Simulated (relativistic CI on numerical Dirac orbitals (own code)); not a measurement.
Electric-dipole transitions in Pa LXVII

Calculated at this level of theory: Dirac-Coulomb-Breit CI, separate exchange-only KLI orbitals for each configuration, a model potential for QED, unscaled Slater integrals (own radial code, finite nucleus).

CI space (outside the closed core [Ne]): 3s²3p⁶3d⁷, 3s²3p⁵3d⁸, 3s²3p⁴3d⁹, 3s3p⁶3d⁸, 3p⁶3d⁹, 3s3p⁵3d⁹, 3s²3p⁶3d⁶4s, 3s²3p⁶3d⁶4p, 3s²3p⁴3d⁸4s, 3s²3p⁶3d⁶4d, 3s²3p⁴3d⁸4p, 3s²3p⁵3d⁷4s, 3s²3p⁶3d⁶4f, 3s²3p⁴3d⁸4d, 3s²3p⁵3d⁷4p, 3s3p⁵3d⁸4s, 3s²3p⁶3d⁵4s², 3s3p⁵3d⁸4p, 3s²3p⁵3d⁷4d, 3s²3p⁶3d⁵4s4p, 3s3p⁶3d⁷4s, 3s3p⁵3d⁸4d, 3s²3p⁵3d⁷4f, 3s²3p⁶3d⁶5s, 3p⁶3d⁸4s, 3s²3p⁶3d⁵4s4d, 3s²3p⁵3d⁶4s², 3s²3p⁶3d⁶5p, 3s3p⁶3d⁷4p, 3p⁶3d⁸4p, 3s²3p⁶3d⁶5d, 3s²3p⁶3d⁶5f, 3s3p⁶3d⁶4s², 3s²3p⁵3d⁷5s. Levels of other configurations are missing.

| λ vac (nm) | Lower | Upper | A (s⁻¹) | log gf | S velocity/length |
| --- | --- | --- | --- | --- | --- |
| 0.35462 | 3s²3p⁶3d⁷ ⁴F9/2 [1] | 3s²3p⁵3d⁷4s ⁴F°9/2 [302] | 2.76e+13 | -0.28 | 0.98 |
| 0.35917 | 3s²3p⁶3d⁷ ⁴F9/2 [1] | 3s²3p⁵3d⁷4s ²G°9/2 [255] | 3.43e+13 | -0.18 | 0.98 |
| 0.35934 | 3s²3p⁶3d⁷ ²H11/2 [9] | 3s²3p⁵3d⁷4s ²I°13/2 [390] | 5.44e+13 | 0.17 | 0.98 |
| 0.35977 | 3s²3p⁶3d⁷ ²D5/2 [3] | 3s²3p⁵3d⁷4s ²F°7/2 [272] | 4.78e+13 | -0.13 | 0.98 |
| 0.35978 | 3s²3p⁶3d⁷ ⁴F9/2 [1] | 3s²3p⁵3d⁷4s ⁴G°11/2 [252] | 1.97e+13 | -0.34 | 0.98 |
| 0.35997 | 3s²3p⁶3d⁷ ⁴F7/2 [4] | 3s²3p⁵3d⁷4s ⁴G°9/2 [365] | 3.84e+13 | -0.13 | 0.98 |
| 0.36012 | 3s²3p⁶3d⁷ ⁴F9/2 [5] | 3s²3p⁵3d⁷4s ⁴G°11/2 [369] | 4.83e+13 | 0.05 | 0.98 |
| 0.36048 | 3s²3p⁶3d⁷ ⁴F9/2 [1] | 3s²3p⁵3d⁷4s ⁴G°11/2 [250] | 4.78e+13 | 0.05 | 0.98 |
| 0.36082 | 3s²3p⁶3d⁷ ²P3/2 [2] | 3s²3p⁵3d⁷4s ²D°5/2 [256] | 3.57e+13 | -0.38 | 0.98 |
| 0.37661 | 3s²3p⁶3d⁷ ⁴F9/2 [1] | 3s²3p⁶3d⁶4p ⁴D°7/2 [207] | 2.63e+13 | -0.35 | 1.01 |
| 0.37707 | 3s²3p⁶3d⁷ ⁴F9/2 [5] | 3s²3p⁶3d⁶4p ²G°9/2 [280] | 2.49e+13 | -0.27 | 0.99 |
| 0.37711 | 3s²3p⁶3d⁷ ⁴F9/2 [1] | 3s²3p⁶3d⁶4p ⁴F°9/2 [205] | 2.32e+13 | -0.31 | 0.99 |
| 0.37761 | 3s²3p⁶3d⁷ ²H11/2 [9] | 3s²3p⁶3d⁶4p ²H°11/2 [287] | 3.48e+13 | -0.05 | 0.99 |
| 0.39277 | 3s²3p⁶3d⁷ ⁴F7/2 [4] | 3s²3p⁶3d⁶4p ⁴G°9/2 [224] | 2.07e+13 | -0.32 | 0.98 |
| 0.39345 | 3s²3p⁶3d⁷ ⁴F9/2 [1] | 3s²3p⁶3d⁶4p ²H°11/2 [164] | 2.69e+13 | -0.13 | 0.97 |
| 0.39366 | 3s²3p⁶3d⁷ ⁴F9/2 [1] | 3s²3p⁶3d⁶4p ⁴F°9/2 [163] | 2.18e+13 | -0.30 | 0.98 |
| 0.39449 | 3s²3p⁶3d⁷ ²H11/2 [9] | 3s²3p⁶3d⁶4p ²H°11/2 [225] | 2.78e+13 | -0.11 | 0.98 |
| 0.39463 | 3s²3p⁶3d⁷ ⁴F9/2 [1] | 3s²3p⁶3d⁶4p ⁴D°7/2 [158] | 1.90e+13 | -0.45 | 0.99 |
| 0.88354 | 3s²3p⁶3d⁷ ²H9/2 [15] | 3s²3p⁵3d⁸ ²F°7/2 [71] | 1.88e+13 | 0.25 | 0.97 |
| 0.89035 | 3s²3p⁶3d⁷ ²G7/2 [17] | 3s²3p⁵3d⁸ ²D°5/2 [70] | 1.67e+13 | 0.08 | 0.97 |
| 0.89110 | 3s²3p⁵3d⁸ ²G°9/2 [40] | 3s²3p⁴3d⁹ ²F7/2 [96] | 2.22e+13 | 0.32 | 0.84 |
| 0.89140 | 3s²3p⁶3d⁷ ⁴F9/2 [5] | 3s²3p⁵3d⁸ ²G°9/2 [61] | 8.06e+12 | -0.02 | 0.98 |
| 0.89452 | 3s²3p⁶3d⁷ ⁴F7/2 [4] | 3s²3p⁵3d⁸ ⁴D°7/2 [60] | 7.62e+12 | -0.14 | 0.99 |
| 0.89512 | 3s²3p⁶3d⁷ ²D3/2 [19] | 3s²3p⁵3d⁸ ²D°3/2 [79] | 2.67e+13 | 0.11 | 1.00 |
| 0.89763 | 3s²3p⁵3d⁸ ²H°11/2 [35] | 3s²3p⁴3d⁹ ²G9/2 [90] | 2.57e+13 | 0.49 | 0.84 |
| 0.89825 | 3s²3p⁶3d⁷ ²H11/2 [9] | 3s²3p⁵3d⁸ ²G°9/2 [61] | 1.95e+13 | 0.37 | 0.97 |
| 0.89903 | 3s²3p⁶3d⁷ ²F7/2 [10] | 3s²3p⁵3d⁸ ²F°5/2 [63] | 1.58e+13 | 0.06 | 0.98 |
| 0.89946 | 3s²3p⁶3d⁷ ⁴F9/2 [5] | 3s²3p⁵3d⁸ ⁴D°7/2 [60] | 7.82e+12 | -0.12 | 0.97 |
| 0.90559 | 3s²3p⁶3d⁷ ⁴P5/2 [7] | 3s²3p⁵3d⁸ ⁴D°7/2 [60] | 9.11e+12 | -0.05 | 1.00 |
| 0.90766 | 3s²3p⁶3d⁷ ²H9/2 [15] | 3s²3p⁵3d⁸ ²H°9/2 [69] | 1.08e+13 | 0.12 | 0.98 |
| 0.98478 | 3s²3p⁴3d⁹ ⁴F9/2 [50] | 3s3p⁵3d⁹ ²F°7/2 [111] | 2.09e+13 | 0.39 | 0.93 |
| 0.99424 | 3s²3p⁵3d⁸ ²F°7/2 [22] | 3s3p⁶3d⁸ ⁴P5/2 [75] | 1.34e+13 | 0.08 | 0.85 |
| 0.99521 | 3s²3p⁵3d⁸ ⁴G°11/2 [20] | 3s3p⁶3d⁸ ⁴F9/2 [73] | 1.75e+13 | 0.42 | 0.84 |
| 0.99882 | 3s²3p⁵3d⁸ ⁴G°9/2 [29] | 3s3p⁶3d⁸ ⁴F7/2 [81] | 1.49e+13 | 0.25 | 0.84 |
| 1.7837 | 3s²3p⁶3d⁷ ⁴F9/2 [1] | 3s²3p⁵3d⁸ ⁴D°7/2 [25] | 4.68e+12 | 0.25 | 0.95 |
| 1.7981 | 3s²3p⁶3d⁷ ⁴F7/2 [4] | 3s²3p⁵3d⁸ ⁴D°5/2 [37] | 2.39e+12 | -0.16 | 0.96 |
| 1.8049 | 3s²3p⁶3d⁷ ⁴F9/2 [5] | 3s²3p⁵3d⁸ ²G°7/2 [38] | 3.82e+12 | 0.17 | 0.94 |
| 1.8167 | 3s²3p⁶3d⁷ ²D5/2 [3] | 3s²3p⁵3d⁸ ²P°3/2 [28] | 3.42e+12 | -0.17 | 0.97 |
| 1.8231 | 3s²3p⁶3d⁷ ²H11/2 [9] | 3s²3p⁵3d⁸ ²G°9/2 [40] | 3.64e+12 | 0.26 | 0.94 |
| 1.8236 | 3s²3p⁶3d⁷ ⁴P5/2 [7] | 3s²3p⁵3d⁸ ⁴S°3/2 [39] | 3.81e+12 | -0.12 | 0.97 |
| 1.8330 | 3s²3p⁵3d⁸ ⁴D°7/2 [25] | 3s²3p⁴3d⁹ ²D5/2 [54] | 5.67e+12 | 0.23 | 0.74 |
| 1.8493 | 3s²3p⁶3d⁷ ²D5/2 [3] | 3s²3p⁵3d⁸ ²D°5/2 [27] | 2.38e+12 | -0.14 | 0.98 |
| 1.8651 | 3s²3p⁶3d⁷ ²H9/2 [15] | 3s²3p⁵3d⁸ ²G°7/2 [45] | 2.48e+12 | 0.01 | 0.93 |
| 1.8773 | 3s²3p⁶3d⁷ ⁴F9/2 [1] | 3s²3p⁵3d⁸ ⁴F°9/2 [23] | 2.33e+12 | 0.09 | 0.97 |
| 1.9115 | 3s²3p⁶3d⁷ ²F7/2 [10] | 3s²3p⁵3d⁸ ²G°7/2 [36] | 1.62e+12 | -0.15 | 0.96 |

Terms are leading LS components. Brackets give the number of a level in order of energy, since labels repeat. The list gives strong lines, with weight on those to low levels, among the lowest 400 of 9870 levels, so that lines to higher ones, which can be the strongest, are missing. Levels whose partners in the same complex of configurations lie outside the list can be far off, and so can their lines. Rates are taken at the computed energies, electric ones in the length gauge. A velocity-to-length ratio far from 1 marks an uncertain rate.

At this charge energies of transitions that change n are usually good to better than 1 %, and those within a shell (Δn = 0) to a few per cent.

LS names give the leading component of a level, which can be under half, so a name can repeat, a term be missing and a line seem to break the LS rules.

Time and hardware: the run behind this needed 19 s on one thread (processor not recorded).
